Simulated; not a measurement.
Input (CCSD(T)/cc-pVQZ):

Input:
```yaml
crystal:
  periodic: [false, false, false]
  atoms:
    - {symbol: As, position_ang: [0.01441546, 0.01990738, 0.05382047]}
    - {symbol: H, position_ang: [-0.74881584, -1.03350634, -0.75816386]}
    - {symbol: H, position_ang: [-1.19082544, 1.15022297, -0.50923401]}
    - {symbol: H, position_ang: [1.46393108, -0.77366026, -0.50867770]}
basis:
  gaussian:
    orbitals: cc-pVQZ
total_charge: -1
magnetization: {spin_polarized: true, initial_magnetization: 1}
correlation: {method: ccsd_t, electrons: outside_noble_gas}
```

Output:

```
Functional definition: HF
integrals: 0.67 GiB planned
942 factors; integrals over basis functions are off by at most 7.3e-4 eV
mean field: 0.53 GiB planned
mean field evaluation 1: about -60840.9156 eV, gradient 1.0e1 eV
mean field evaluation 2: about -60840.9238 eV, gradient 1.0e1 eV
mean field evaluation 4: about -60841.8084 eV, gradient 1.7e0 eV
mean field evaluation 8: about -60841.8648 eV, gradient 1.5e-1 eV
mean field evaluation 16: about -60841.6773 eV, gradient 5.9e0 eV
mean field evaluation 32: about -60839.0241 eV, gradient 8.0e-2 eV
mean field -60841.86636668 eV, -2235.8973488771 hartree, gradient 3.6e-6 eV, S^2 0.781535; 0 other end points of the search recorded, 0 dependent functions left out
14 core orbitals not correlated
reference -60841.86636668 eV, -2235.8973488771 hartree; 5, 4 occupied and 139, 140 virtual orbitals, 942 factors
second order -5.04139946 eV of doubles, -0.00000000 eV of singles
coupled cluster: 1.39 GiB planned
cycle   1  -5.52316992 eV  change   -4.8e-1 eV  update   6.7e-2
cycle   2  -5.74890189 eV  change   -2.3e-1 eV  update   2.6e-2
cycle   3  -5.77472534 eV  change   -2.6e-2 eV  update   1.0e-2
cycle   4  -5.77330950 eV  change    1.4e-3 eV  update   4.2e-3
cycle   5  -5.77328881 eV  change    2.1e-5 eV  update   1.6e-3
cycle   6  -5.77328118 eV  change    7.6e-6 eV  update   6.9e-4
cycle   7  -5.77354020 eV  change   -2.6e-4 eV  update   3.7e-4
cycle   8  -5.77351380 eV  change    2.6e-5 eV  update   1.6e-4
cycle   9  -5.77346108 eV  change    5.3e-5 eV  update   5.8e-5
cycle  10  -5.77348167 eV  change   -2.1e-5 eV  update   2.0e-5
cycle  11  -5.77347995 eV  change    1.7e-6 eV  update   8.0e-6
perturbative correction -0.24578535 eV, -0.0090324451 hartree
Total energy: -60847.88563198 eV, -2236.1185527970 hartree
```
